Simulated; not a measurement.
Relaxation of a periodic cell of 26 atoms, AgH16O8F (contents 8 H2O + 1 Ag + 1 F, density as packed 1.22 g/cm³ with natural masses), to a largest force component of 0.3 eV/Å in at most 15 steps.

The calculation used DFT PBE-D3(BJ), scalar-relativistic, plane waves, PAW. Settings: accuracy low, cutoff 420 eV, k mesh 1x1x1, fermi-dirac smearing 0.02 eV, no spin polarisation.

```xyz
26
Lattice="7.1739 0.0000 0.0000 0.0000 7.1739 0.0000 0.0000 0.0000 7.1739" Properties=species:S:1:pos:R:3:forces:R:3
O 0.670 4.840 4.439 -0.05 0.09 0.44
H 1.484 4.688 3.937 0.09 -0.11 -0.28
H -0.033 4.553 3.839 0.06 0.02 -0.14
O 3.059 4.042 2.173 -0.21 -0.21 0.58
H 3.231 4.831 1.637 0.09 0.08 -0.38
H 3.284 3.306 1.584 0.46 0.14 0.04
O 3.173 2.025 5.189 -0.20 -0.20 0.63
H 3.615 2.709 4.665 -0.16 0.02 -0.39
H 3.438 2.219 6.100 0.32 0.13 0.07
O 6.423 5.205 1.218 0.40 -1.04 -0.16
H 6.619 5.850 0.523 -0.34 0.35 0.33
H 6.291 5.746 2.010 0.09 0.70 -0.38
O 3.339 5.494 6.870 -0.49 0.24 0.15
H 3.526 6.404 6.596 0.63 0.09 -0.11
H 3.671 4.956 6.136 -0.04 0.11 -0.15
O 4.985 7.029 3.865 -0.34 -0.78 1.60
H 4.916 7.924 3.501 0.10 -0.15 -0.59
H 5.036 6.461 3.083 -0.08 0.59 -0.27
O 6.381 2.483 0.398 0.66 0.20 -0.54
H 6.449 3.255 -0.183 0.16 0.56 -0.06
H 6.329 1.734 -0.213 -0.61 -0.38 0.22
O 2.159 1.186 2.426 -0.07 -0.02 -0.08
H 2.084 2.053 2.001 -0.42 0.23 0.16
H 2.330 0.578 1.691 0.25 -0.31 0.04
Ag 1.212 0.482 6.608 -0.37 0.07 -0.06
F 5.670 0.559 1.647 0.03 -0.41 -0.68
```

Where does it end, and by what steps?

It did not converge within its limit. Limits of this set-up: coarse k mesh, low accuracy level. After 14 steps the energy has fallen by 5.884 eV; F26 moved furthest, 1.71 Å. Joined: O13–Ag25, O19–Ag25.

```json
{"step": "0", "energy less start (eV)": "0.0000", "largest force component (eV/Å)": "1.595", "accepted": "yes"}
{"step": "1", "energy less start (eV)": "-0.9994", "largest force component (eV/Å)": "2.328", "accepted": "yes"}
{"step": "2", "energy less start (eV)": "-1.7294", "largest force component (eV/Å)": "2.139", "accepted": "yes"}
{"step": "3", "energy less start (eV)": "-2.4191", "largest force component (eV/Å)": "2.356", "accepted": "yes"}
{"step": "4", "energy less start (eV)": "-3.0606", "largest force component (eV/Å)": "1.604", "accepted": "yes"}
{"step": "5", "energy less start (eV)": "-3.5525", "largest force component (eV/Å)": "0.652", "accepted": "yes"}
{"step": "6", "energy less start (eV)": "-3.9671", "largest force component (eV/Å)": "0.667", "accepted": "yes"}
{"step": "7", "energy less start (eV)": "-4.3334", "largest force component (eV/Å)": "1.267", "accepted": "yes"}
{"step": "8", "energy less start (eV)": "-4.5587", "largest force component (eV/Å)": "3.169", "accepted": "yes"}
{"step": "9", "energy less start (eV)": "-4.8566", "largest force component (eV/Å)": "2.423", "accepted": "yes"}
{"step": "10", "energy less start (eV)": "-5.1485", "largest force component (eV/Å)": "1.453", "accepted": "yes"}
{"step": "11", "energy less start (eV)": "-5.4178", "largest force component (eV/Å)": "1.397", "accepted": "yes"}
{"step": "12", "energy less start (eV)": "-5.5943", "largest force component (eV/Å)": "1.266", "accepted": "yes"}
{"step": "13", "energy less start (eV)": "-5.7847", "largest force component (eV/Å)": "0.911", "accepted": "yes"}
{"step": "14", "energy less start (eV)": "-5.8843", "largest force component (eV/Å)": "0.764", "accepted": "yes"}
```

```xyz
26
Lattice="7.1739 0.0000 0.0000 0.0000 7.1739 0.0000 0.0000 0.0000 7.1739" Properties=species:S:1:pos:R:3
O 1.126 5.243 4.537
H 1.650 5.036 3.726
H 0.228 5.429 4.196
O 3.107 4.649 2.404
H 2.974 4.959 1.478
H 3.219 3.672 2.332
O 2.882 1.874 5.546
H 3.021 1.733 4.590
H 3.669 1.513 6.010
O 6.624 5.891 0.967
H 5.859 6.386 0.599
H 6.426 5.958 1.933
O 2.925 5.938 6.977
H 3.685 6.597 7.065
H 2.987 5.510 6.104
O 5.280 6.135 3.537
H 4.962 7.056 3.474
H 4.523 5.611 3.165
O 6.903 1.771 0.197
H 6.901 2.608 -0.292
H 5.955 1.403 0.236
O 3.034 1.761 2.323
H 2.093 1.674 2.026
H 3.556 1.330 1.599
Ag 1.176 0.209 6.677
F 4.577 0.667 0.331
```

Run time: 22 s on 1 thread of AMD EPYC 9B14 (Zen 4), on a shared host, peak memory 0.48 GiB.
